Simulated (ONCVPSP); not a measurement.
**Scattering properties, ONCV potential for Pa**

ONCVPSP 4.0.1 input, shortened (lines: element, Z, core and valence counts, functional; n l f; lmax; l rc ep ncon nbas qcut; lloc lpopt rc5 dvloc0; l nproj debl; icmod fcfact rcfact), Wu-Cohen, scalar-relativistic:

```
  Pa 91.00   13    5  -118130      upf
    1    0    2.00
    2    0    2.00
    2    1    6.00
    3    0    2.00
    3    1    6.00
    3    2   10.00
    4    0    2.00
    4    1    6.00
    4    2   10.00
    4    3   14.00
    5    0    2.00
    5    1    6.00
    5    2   10.00
    5    3    1.50
    6    0    2.00
    6    1    6.00
    6    2    1.50
    7    0    2.00
    3
    0    2.40    0.00    4    9    6.30
    1    2.75    0.00    5    9    5.40
    2    4.00    0.00    3    8    3.10
    3    1.40    0.00    4    7    7.60
    4    5    0.95    2.00
    0    2    3.50
    1    3    3.50
    2    2    3.30
    3    2    0.80
    3    6.00    1.00
```

The phase is arctan(r·R′/R) of the radial function R(r), unwrapped; energies in Ha, scanned from -3 to 5 Ha. A pole is an energy at which the radial function vanishes at the test radius. The pseudo phase is shifted by a multiple of π to meet the all-electron one at the reference energy, and phase errors are pseudo minus all-electron; the curves can meet again beyond the range given. Levels narrower than the energy grid can be missing from the lists of poles. Where the grid stepped over a known ghost or core level, its pole and its step of π were put in at the level’s energy.

| channel | radius (bohr) | reference energy (Ha) | poles, all-electron | poles, pseudo | unbroken range about the reference energy with phases within 0.05 rad | phase error 1 Ha above the reference energy (rad) |
| --- | --- | --- | --- | --- | --- | --- |
| s | 2.44 | -0.16 | -1.53, 3.16 | -1.53, 3.02, 4.84 | below 3.7 | -0.002 |
| p | 2.79 | -0.86 | -0.64, 2.88 | -1.48, -0.64, 2.88 | above -1.5 | -0.000 |
| d | 4.06 | -0.10 | 0.04, 1.48, 3.78 | -2.93, 0.11, 3.80 | -0.1 to 0.0 | +2.677 |
| f | 1.42 | -0.14 | 1.93 | 1.93 | the whole range | -0.000 |

Note: ghosts flagged at negative energy: s at -476.1 eV, p at -40.8 eV, d at -79.6 eV; GHOST(+) flagged for d at 87.9 eV, s at 115.6 eV. A true bound ghost makes a file unfit for plane-wave use.

Phases in the p channel:

```json
{"E (Ha)": "-2.98", "all-electron": "1.373", "pseudo": "4.514"}
{"E (Ha)": "-2.54", "all-electron": "1.344", "pseudo": "4.486"}
{"E (Ha)": "-2.10", "all-electron": "1.297", "pseudo": "4.439"}
{"E (Ha)": "-1.66", "all-electron": "1.197", "pseudo": "4.337"}
{"E (Ha)": "-1.22", "all-electron": "0.695", "pseudo": "0.696"}
{"E (Ha)": "-0.78", "all-electron": "-1.438", "pseudo": "-1.438"}
{"E (Ha)": "-0.34", "all-electron": "-1.721", "pseudo": "-1.721"}
{"E (Ha)": "0.10", "all-electron": "-1.919", "pseudo": "-1.919"}
{"E (Ha)": "0.54", "all-electron": "-2.442", "pseudo": "-2.443"}
{"E (Ha)": "0.98", "all-electron": "-3.935", "pseudo": "-3.936"}
{"E (Ha)": "1.42", "all-electron": "-4.424", "pseudo": "-4.424"}
{"E (Ha)": "1.86", "all-electron": "-4.572", "pseudo": "-4.572"}
{"E (Ha)": "2.30", "all-electron": "-4.647", "pseudo": "-4.647"}
{"E (Ha)": "2.74", "all-electron": "-4.699", "pseudo": "-4.699"}
{"E (Ha)": "3.18", "all-electron": "-4.742", "pseudo": "-4.742"}
{"E (Ha)": "3.62", "all-electron": "-4.788", "pseudo": "-4.788"}
{"E (Ha)": "4.06", "all-electron": "-4.850", "pseudo": "-4.850"}
{"E (Ha)": "4.50", "all-electron": "-4.972", "pseudo": "-4.972"}
{"E (Ha)": "4.94", "all-electron": "-5.441", "pseudo": "-5.443"}
```

Cost: the ONCVPSP run behind this took 5.9 s (wall time) on one thread (processor not recorded).
